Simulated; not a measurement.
The argon ion Ar2+, 16 electrons, occupied as [Ne] 3s2 3p4. Method: scalar-relativistic Kohn-Sham, PBE, spin-polarised, spherical densities, point nucleus; open shells are filled with parallel spins first; computed with a radial shooting solver on a logarithmic mesh with Libxc functionals.

Unscreened Slater integrals over Kohn-Sham orbitals (hartree). They are taken over the spin-up orbitals.

integral,value
"F0(3p,3p)",0.61914
"F2(3p,3p)",0.31387
"F0(3p,3s)",0.64718
"G1(3p,3s)",0.43178
"F0(3p,2p)",0.84061
"F2(3p,2p)",0.15169
"G0(3p,2p)",0.060624
"G2(3p,2p)",0.061322
"F0(3s,3s)",0.67948
"F0(3s,2p)",0.90161
"G1(3s,2p)",0.070154
"F0(2p,2p)",2.4363
"F2(2p,2p)",1.1335

Derived for the open shells (J is the average intra-shell exchange parameter used in DFT+U). 3p: J = F2/5 = 0.06277 hartree; in LS coupling 1D lies 6 F2/25 = 0.07533 hartree above 3P.

The calculation behind this took 0.15 s (wall time) on one thread (processor not recorded).
